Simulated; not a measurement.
The lutetium ion Lu4+, 67 electrons, occupied as [Xe] 4f13. All-electron calculation, Dirac Kohn-Sham, PBE, spin-unpolarised, spherical densities, finite nucleus; open shells are shared between the two j in proportion to 2j + 1; Fermi nuclear charge, rms radius 5.37 fm. Program: a radial shooting solver on a logarithmic mesh with Libxc functionals.

Spin-orbit splittings of the eigenvalues, e(l+1/2) - e(l-1/2), with zeta = 2 splitting/(2l+1) and mean radii in bohr:

shell  occ.  splitting (eV)  zeta (eV)  <r> j=l-1/2  <r> j=l+1/2
2p        6            1117      744.9      0.06741      0.07502
3p        6           238.3      158.9       0.2020       0.2162
3d       10           52.02      20.81       0.1899       0.1942
4p        6           54.39      36.26       0.4844       0.5168
4d       10           9.963      3.985       0.5391       0.5505
4f       13           1.611     0.4604       0.6772       0.6881
5p        6           7.710      5.140        1.259        1.351
5d        0          0.7869     0.3148        1.804        1.840

The run behind this took 0.21 s on one thread of Arm Neoverse N1. The host was shared, so the time is rough.
